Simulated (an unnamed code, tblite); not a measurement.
Cost and result up the ladder for AlMe2(SiH3) (C₂H₉AlSi) (13 atoms). Total charge 0; singlet. Geometry: PBE0-D4/def2-SVP.

```csv
atom,x (Å),y (Å),z (Å)
Al1,0.066,0.067,-0.173
C2,1.900,0.758,-0.189
H3,2.267,0.989,-1.203
H4,2.605,0.051,0.279
H5,1.963,1.687,0.405
C6,-1.030,0.116,-1.797
H7,-0.570,-0.507,-2.585
H8,-1.071,1.142,-2.205
H9,-2.064,-0.233,-1.656
Si10,-0.849,-0.855,1.923
H11,-2.041,-0.077,2.403
H12,0.142,-0.865,3.051
H13,-1.319,-2.272,1.749
```

The unnamed code on 4 threads of Arm Neoverse V1 on a shared host; xTB runs through tblite. Times are rough, summed over both states, and most runs start from the orbitals of an earlier one. PBE0-D4/def2-TZVP serves as the yardstick here, not as an exact answer. The other state is a triplet.

The xTB rows come from tblite.

xTB has no spin-polarisation term.

```tsv
level	functions	wall time	vertical triplet (eV)	difference from PBE0-D4/def2-TZVP (eV)
GFN2-xTB	35	-	3.62	-0.11
GFN1-xTB	44	-	4.19	0.46
PBE-D4/def2-TZVP	190	4.5 s	3.54	-0.19
PBE0-D4/def2-TZVP	190	7 s	3.73	0.00
r2SCAN-D4/def2-TZVP	190	9.3 s	3.56	-0.17
```
